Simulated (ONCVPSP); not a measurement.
**Cutoff test, francium (Fr), ONCV**

```json
{
  "Element": "francium",
  "Generator": "ONCVPSP 4.0.1",
  "Type": "optimised norm-conserving Vanderbilt (ONCV)",
  "Functional": "PBE",
  "Relativity": "fully relativistic",
  "Frozen core": "[Xe] 4f14 5d10 6s2",
  "Valence charge": "7",
  "Reference configuration": "6p6 7s0.75 7p0.25",
  "Partial waves": "7s: rc 3.50 bohr, ncon 3, nbas 7, qcut 1.9 1/bohr, 2 projectors, debl 0.6 Ha; 6p+7p: rc 3.35 bohr, ncon 3, nbas 6, qcut 4.8 1/bohr, 2 projectors; d scattering state at 0.03 Ha: rc 2.80 bohr, ncon 4, nbas 8, qcut 3.5 1/bohr, 2 projectors, debl 0.7 Ha",
  "Local potential": "polynomial inside 2.30 bohr (lpopt 5, dvloc0 0 Ha)",
  "Core correction": "Teter function, fcfact 4.25, rcfact 1.05"
}
```

Open shells are filled in proportion to 2j + 1.

For each optimised wave give the share of its norm inside rc, the residual kinetic energy above qcut (Ha) and the cutoffs (Ha) for errors of 10, 1, 0.1 and 0.01 mHa per electron.

```json
{"wave": "7s", "norm inside rc": "0.136", "residual KE": "2.1e-04", "10 mHa": "0.4", "1 mHa": "0.9", "0.1 mHa": "4.7", "0.01 mHa": "12.6"}
{"wave": "s projector 2", "norm inside rc": "0.289", "residual KE": "1.8e-03", "10 mHa": "1.4", "1 mHa": "1.8", "0.1 mHa": "2.8", "0.01 mHa": "18.3"}
{"wave": "6p j=3/2", "norm inside rc": "0.886", "residual KE": "1.9e-08", "10 mHa": "2.1", "1 mHa": "4.2", "0.1 mHa": "6.6", "0.01 mHa": "8.1"}
{"wave": "7p j=3/2", "norm inside rc": "0.022", "residual KE": "1.6e-07", "10 mHa": "1.1", "1 mHa": "2.0", "0.1 mHa": "4.5", "0.01 mHa": "6.9"}
{"wave": "6p j=1/2", "norm inside rc": "0.948", "residual KE": "9.0e-09", "10 mHa": "2.9", "1 mHa": "3.8", "0.1 mHa": "4.8", "0.01 mHa": "6.4"}
{"wave": "7p j=1/2", "norm inside rc": "0.028", "residual KE": "1.6e-08", "10 mHa": "1.5", "1 mHa": "2.7", "0.1 mHa": "3.7", "0.01 mHa": "5.7"}
{"wave": "d projector 1 j=5/2", "norm inside rc": "0.221", "residual KE": "1.1e-05", "10 mHa": "1.7", "1 mHa": "2.5", "0.1 mHa": "3.6", "0.01 mHa": "6.5"}
{"wave": "d projector 2 j=5/2", "norm inside rc": "0.284", "residual KE": "2.0e-04", "10 mHa": "2.5", "1 mHa": "3.2", "0.1 mHa": "21.4", "0.01 mHa": "37.9"}
{"wave": "d projector 1 j=3/2", "norm inside rc": "0.248", "residual KE": "1.6e-05", "10 mHa": "1.9", "1 mHa": "2.8", "0.1 mHa": "3.8", "0.01 mHa": "7.7"}
{"wave": "d projector 2 j=3/2", "norm inside rc": "0.285", "residual KE": "8.6e-05", "10 mHa": "2.6", "1 mHa": "3.4", "0.1 mHa": "4.5", "0.01 mHa": "35.8"}
```

The occupied waves need 4.2 Ha and 6.6 Ha for 1 and 0.1 mHa. Note: ghosts flagged at negative energy: s at -23.5 eV; GHOST(+) flagged for s at 51.3 eV. A true bound ghost makes a file unfit for plane-wave use. 1 of 4 tests not solved or not reliable.

Timing: the ONCVPSP run behind this took 10 s on one thread (processor not recorded).
